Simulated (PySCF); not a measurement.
Geometries of 3 isomers of C2H7ClSi, from PBE0-D3(BJ)/def2-SVP geometry optimisation, gas phase in PySCF 2.14.0. One conformer each, no zero-point energy, no frequencies.

**Question.** Which isomer lies lowest at this level?
A.
```xyz
11
angstrom
Si    -1.216    0.356    0.017
C      0.649    0.680   -0.003
C      1.481   -0.575    0.120
Cl     3.242   -0.221    0.093
H     -1.599   -0.546   -1.113
H     -1.616   -0.301    1.300
H     -1.952    1.648   -0.120
H      0.898    1.207   -0.939
H      0.889    1.374    0.820
H      1.295   -1.273   -0.708
H      1.288   -1.105    1.064
```
B.
```xyz
11
angstrom
Si    -0.255   -0.465    0.435
H     -0.317   -0.586    1.921
C      1.512   -0.507   -0.164
H      2.005   -1.441    0.149
H      2.089    0.339    0.243
H      1.547   -0.455   -1.263
C     -1.172    1.055   -0.144
H     -2.219    1.035    0.196
H     -1.169    1.110   -1.243
H     -0.698    1.968    0.251
Cl    -1.225   -2.138   -0.349
```
C.
```xyz
11
angstrom
C     -1.468    0.028   -0.034
C     -0.108   -0.646   -0.198
Si     1.330    0.483    0.207
Cl     3.110   -0.548   -0.079
H     -1.570    0.906   -0.692
H     -1.630    0.373    1.000
H     -2.291   -0.660   -0.280
H      0.034   -1.007   -1.231
H     -0.025   -1.536    0.448
H      1.346    1.680   -0.684
H      1.283    0.934    1.629
```

**Answer.** B. That is SiHMe2Cl, `[H][Si](C)(C)Cl`, 13.2 kcal/mol below the next.

```json
{"SMILES": "[H][Si](C)(C)Cl", "atoms numbered as above": "–", "E (Eh)": "-829.53152", "relative (kcal/mol)": "0.0", "relative (kJ/mol)": "0.0", "dipole (D)": "2.14"}
{"SMILES": "CC[SiH2]Cl", "atoms numbered as above": "[CH3:1][CH2:2][SiH2:3][Cl:4]", "E (Eh)": "-829.51042", "relative (kcal/mol)": "13.2", "relative (kJ/mol)": "55.4", "dipole (D)": "2.01"}
{"SMILES": "[SiH3]CCCl", "atoms numbered as above": "[SiH3:1][CH2:2][CH2:3][Cl:4]", "E (Eh)": "-829.45152", "relative (kcal/mol)": "50.2", "relative (kJ/mol)": "210.1", "dipole (D)": "1.42"}
```

Time and hardware: 3 timed runs behind this (PBE0-D3(BJ)/def2-SVP geometry optimisation; inputs of 11 atoms) took 12 to 30 s of wall time each, on one thread of Arm Neoverse V1 (where recorded). Some hosts were shared, so the times are rough.
